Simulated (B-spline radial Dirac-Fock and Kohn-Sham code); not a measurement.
The computed values come from a radial B-spline solver: Dirac-Fock ΔSCF + Breit + QED. Free neutral atoms.

**Question.** Order these X-ray lines by photon energy, lowest first.
A. Np Mα2
B. Sb Lγ1
C. Eu Lγ3
D. Pr Lα2
E. Dy Lβ4
F. Sm Lℓ

**Answer.** A (3251.4 eV), B (4349.8 eV), F (4987.6 eV), D (5013.5 eV), E (7207.5 eV), C (7788.8 eV).
